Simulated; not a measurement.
All-electron atom: Bk23+ in [Xe] 4f14 5d6. All-electron calculation, Dirac Kohn-Sham, BLYP, spin-unpolarised, spherical densities, finite nucleus; open shells are shared between the two j in proportion to 2j + 1; Fermi nuclear charge, rms radius 5.82 fm (estimated from 0.836 A^(1/3) + 0.57 fm). Program: a radial shooting solver on a logarithmic mesh with Libxc functionals. Some entries of the table are withheld. Estimate them.

| orbital | occ. | eigenvalue (hartree) | <1/r> (bohr^-1) |
|---|---|---|---|
| 1s1/2 | 2 | -4860.771 | (1) |
| 2s1/2 | 2 | -943.1650 | 34.58 |
| 2p1/2 | 2 | -913.0931 | 34.61 |
| 2p3/2 | 4 | -729.4366 | 24.24 |
| 3s1/2 | 2 | -257.1408 | 12.51 |
| 3p1/2 | 2 | (2) | 12.43 |
| 3p3/2 | 4 | (3) | 9.684 |
| 3d3/2 | 4 | -178.0215 | 9.588 |
| 3d5/2 | 6 | -169.5776 | 9.065 |
| 4s1/2 | 2 | (4) | 5.387 |
| 4p1/2 | 2 | -75.56989 | 5.283 |
| 4p3/2 | 4 | -63.98343 | 4.341 |
| 4d3/2 | 4 | (5) | 4.170 |
| 4d5/2 | 6 | (6) | 3.987 |
| 4f5/2 | 6 | -38.08498 | 3.750 |
| 4f7/2 | 8 | -37.50617 | 3.681 |
| 5s1/2 | 2 | -32.95709 | 2.516 |
| 5p1/2 | 2 | (7) | 2.422 |
| 5p3/2 | 4 | (8) | 2.090 |
| 5d3/2 | 2.4 | -22.82812 | 1.933 |
| 5d5/2 | 3.6 | -22.27091 | 1.871 |

Answer. 
(1) 1s1/2 <1/r> (bohr^-1): 135.0
(2) 3p1/2 eigenvalue (hartree): -243.1538
(3) 3p3/2 eigenvalue (hartree): -200.2071
(4) 4s1/2 eigenvalue (hartree): -82.03466
(5) 4d3/2 eigenvalue (hartree): -53.70209
(6) 4d5/2 eigenvalue (hartree): -51.60022
(7) 5p1/2 eigenvalue (hartree): -30.24591
(8) 5p3/2 eigenvalue (hartree): -26.98514

Run time: the run behind this took 0.2 s on one thread (processor not recorded).
